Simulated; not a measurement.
Species: Al19P19H44 rod of 8 cages, charge 0, multiplicity 1, gas phase. Level: PBE-D3(BJ)/def2-SVP.  1 Ha = 27.2114 eV.

```csv
state (all at the geometry of the parent),total energy (Ha)
"parent, N electrons",-11110.47495
N − 1 electrons,-11110.24287
N + 1 electrons,-11110.55343
```

The Kohn–Sham HOMO–LUMO gap of the parent is 1.22 eV, and the atom farthest from the centroid lies 10.8 Å from it.

### Question
Work out the vertical ionisation energy, the vertical electron affinity and the fundamental gap. Read what the fundamental gap exceeds the Kohn–Sham gap by as a charging energy e²/C, and give C and the radius of a conducting sphere of that capacitance.

### Answer
IE = E(N − 1) − E(N) = 0.23208 Ha = 6.32 eV. EA = E(N) − E(N + 1) = 0.07848 Ha = 2.14 eV. Both are measured against an electron at rest far away. Fundamental gap IE − EA = 4.18 eV. The basis has no diffuse functions, which puts the anion too high, so the affinity is too small and the gap too large. Charging energy U = 4.18 − 1.22 = 2.96 eV. C = e²/U = 0.1602 aF·eV / 2.96 eV = 0.054 aF. A sphere has C = 4πε₀R, so R = 14.40 eV·Å / U = 4.9 Å, against 10.8 Å to the farthest nucleus. The reading is a model: it holds as far as a semilocal functional adds the electron as a classical charge, and a dielectric around the species lowers U.
